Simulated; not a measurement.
The numbers below are computed, except where a source is named.
Problem. All-electron atom: the hassium ion Hs3+ in [Rn] 5f14 6d4 7p1 (not the ground configuration). Code: a radial shooting solver on a logarithmic mesh with Libxc functionals. Model: Dirac Kohn-Sham, PBE, spin-unpolarised, spherical densities, point nucleus; open shells fill j = l - 1/2 first.

Spin-orbit splittings of the eigenvalues, e(l+1/2) - e(l-1/2), with zeta = 2 splitting/(2l+1) and mean radii in bohr:

| shell | occ. | splitting (eV) | zeta (eV) | <r> j=l-1/2 | <r> j=l+1/2 |
|---|---|---|---|---|---|
| 2p | 6 | 8867 | 5911 | 0.03382 | 0.04655 |
| 3p | 6 | 2127 | 1418 | 0.1055 | 0.1282 |
| 3d | 10 | 378.1 | 151.2 | 0.1095 | 0.1158 |
| 4p | 6 | 596.9 | 398.0 | 0.2403 | 0.2822 |
| 4d | 10 | 99.56 | 39.82 | 0.2742 | 0.2856 |
| 4f | 14 | 28.82 | 8.235 | 0.2655 | 0.2709 |
| 5p | 6 | 165.4 | 110.2 | 0.4978 | 0.5825 |
| 5d | 10 | ? | ? | 0.6226 | 0.6491 |
| 5f | 14 | 4.494 | 1.284 | 0.7921 | 0.8124 |
| 6p | 6 | 31.04 | 20.69 | 1.108 | 1.345 |
| 6d | 4 | 2.491 | 0.9966 | 1.757 | 1.854 |
| 7p | 1 | 4.653 | 3.102 | 2.730 | 3.229 |

Estimate the 5d splitting.

Solution. 23.74 eV (zeta = 9.496 eV).

The calculation behind this took 0.13 s of wall time on one thread (processor not recorded).
